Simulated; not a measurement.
Reactions of `CC[Si]C`.

Program: an electronic-structure code. Geometries: PBE0-D4/def2-TZVP. ΔE: electronic, gas phase. CBS: MP2 limit from def2 TZ/QZ plus the TZ coupled-cluster correction, frozen cores. This one scheme is used for every species. Triplets are unrestricted, without spin–orbit coupling. For Mg outer-core shells are correlated without core-valence functions, which leaves a few kJ/mol of doubt a bond. Each species was taken in one conformer, which may not be the lowest.

**Question.** Order these by ΔE at CCSD(T)/CBS, lowest first. (An estimate is asked.)
A. `CC[Si]C` + `OB(O)S` → `CCSB(O)O` + `C[SiH]`
B. `CC[Si]C` + HCl → `CC[Si]Cl` + CH₄
C. `CC[Si]C` → `C[Si]C` + `[CH2]` (triplet)
D. `CC[Si]C` + `[OH][Mg][OH]` → `C[O][Mg][OH]` + `CC[SiH]`
E. `CC[Si]C` + H₂ → `C[Si]C` + CH₄
F. `CC[Si]C` + NH₃ → `C[Si]N` + `CC`

**Answer.** B (-35.7 kcal/mol), F (-31.2 kcal/mol), E (-19.3 kcal/mol), A (+7.6 kcal/mol), D (+24.8 kcal/mol), C (+101.0 kcal/mol).

Largest T1 diagnostic: 0.013, for `C[Si]N`.

Wall times of runs on species here: PBE0-D4/def2-TZVP vibrational analysis (15 runs), 0.15 s to 2.5 min each. They ran on 2 to 4 threads of AMD EPYC 7R13 or Arm Neoverse V1 (where recorded). Some shared hosts; development build.
